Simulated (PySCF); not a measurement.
Job file and geometry (Å, from GFN2-xTB) of an NMR shielding run on `[C@H]1(N(C)C)C[SiH2][Se]C1`, C$_{5}$H$_{13}$NSeSi, PySCF 2.14.0, density-fitted response routines, GIAO PBE0/pcSseg-1 NMR shielding, non-relativistic, gas phase; density fitting, a coarse starting grid and PySCF grid level 2 are the driver's defaults:

```
$ OMP_NUM_THREADS=1 python probes_run.py task.json out

{"job": {"kind": "nmr", "xc": "PBE0", "basis": "pcSseg-1"}, "charge": 0, "multiplicity": 1}
C     -2.010712    -1.213927    -0.286717
N     -1.158884    -0.045830    -0.336963
C     -1.760262     1.062213     0.374908
C      0.234906    -0.316735    -0.032711
C      1.163242     0.726138    -0.660609
Si     2.947751     0.284427    -0.170212
Se     2.449903    -0.907507     1.709429
C      0.549050    -0.437397     1.462374
H     -1.568594    -2.014566    -0.877271
H     -2.975331    -0.955935    -0.723688
H     -2.184121    -1.582585     0.735876
H     -1.092398     1.920018     0.370836
H     -2.018413     0.817340     1.416074
H     -2.676867     1.343965    -0.144440
H      0.462532    -1.283802    -0.499674
H      1.016802     0.740459    -1.738424
H      0.913245     1.720059    -0.289008
H      3.608840    -0.587114    -1.138268
H      3.748931     1.463441     0.150576
H      0.381872     0.505005     1.986450
H     -0.040410    -1.220722     1.939749
```

**Question.** Write the output of this run.

**Answer.** 
```
coarse grid: 76904 points
cycle   1  E = -2943.1113049449  dE = -1.918e-01  |g| = 7.396e-01  |ddm| = 4.215e+00
cycle   2  E = -2943.1126004493  dE = -1.296e-03  |g| = 5.152e-01  |ddm| = 8.560e-01
cycle   3  E = -2943.1522519891  dE = -3.965e-02  |g| = 1.664e-01  |ddm| = 6.018e-01
cycle   4  E = -2943.1589822366  dE = -6.730e-03  |g| = 4.312e-02  |ddm| = 2.263e-01
cycle   5  E = -2943.1594132247  dE = -4.310e-04  |g| = 1.164e-02  |ddm| = 5.294e-02
cycle   6  E = -2943.1594418678  dE = -2.864e-05  |g| = 1.574e-03  |ddm| = 9.673e-03
cycle   7  E = -2943.1594422449  dE = -3.772e-07  |g| = 7.502e-04  |ddm| = 2.218e-03
final grid: 161872 points
cycle   8  E = -2943.1595174845  dE =  3.136e-08  |g| = 1.022e-03  |ddm| = 2.983e-03
cycle   9  E = -2943.1595172024  dE =  2.821e-07  |g| = 1.457e-03  |ddm| = 2.490e-03
cycle  10  E = -2943.1595177604  dE = -5.579e-07  |g| = 9.952e-05  |ddm| = 1.466e-03
cycle  11  E = -2943.1595177628  dE = -2.478e-09  |g| = 1.023e-05  |ddm| = 1.041e-04
cycle  12  E = -2943.1595177629  dE = -2.910e-11  |g| = 5.613e-06  |ddm| = 1.985e-05
converged SCF energy = -2943.1595177629

GIAO shielding tensors (ppm)
atom      isotropic    diamagn.    paramagn.     s11        s22        s33       span
  0 C      139.460     246.757    -107.296    110.202    122.148    186.031     75.829
  1 N      223.684     323.571     -99.887    179.326    232.620    259.105     79.780
  2 C      150.507     247.879     -97.372    125.567    141.943    184.012     58.445
  3 C      114.929     246.923    -131.993     82.887    101.307    160.594     77.707
  4 C      167.619     250.707     -83.088    138.619    168.066    196.172     57.553
  5 Si     376.320     878.821    -502.500    345.218    368.752    414.991     69.772
  6 Se    2060.738    3001.456    -940.718   1695.892   1819.347   2666.974    971.082
  7 C      158.270     250.305     -92.035    131.570    169.718    173.522     41.952
  8 H       29.200      30.951      -1.750     24.874     26.856     35.872     10.998
  9 H       29.141      29.773      -0.632     24.648     26.036     36.739     12.091
 10 H       29.324      30.675      -1.350     24.669     27.973     35.331     10.662
 11 H       29.144      32.112      -2.968     23.937     28.843     34.652     10.715
 12 H       30.007      31.149      -1.142     25.033     28.985     36.003     10.971
 13 H       29.480      30.255      -0.775     24.716     26.606     37.119     12.403
 14 H       28.801      34.591      -5.789     24.357     29.709     32.338      7.981
 15 H       30.506      31.339      -0.834     25.461     27.999     38.057     12.596
 16 H       30.358      32.241      -1.883     25.296     30.087     35.691     10.395
 17 H       26.772      27.944      -1.172     22.764     23.656     33.897     11.133
 18 H       26.865      27.502      -0.637     22.767     23.810     34.017     11.250
 19 H       29.237      32.450      -3.214     21.633     29.119     36.958     15.325
 20 H       29.138      31.960      -2.821     21.219     29.777     36.418     15.199
```

Relativistic effects, spin–orbit coupling among them, are left out; they matter for Se and for the light atoms bonded to it.

Size and cost of the density-fitted run: 232 basis functions, 110 s wall time on 1 thread of an Arm Neoverse N1, shared host; peak memory 1 GiB.
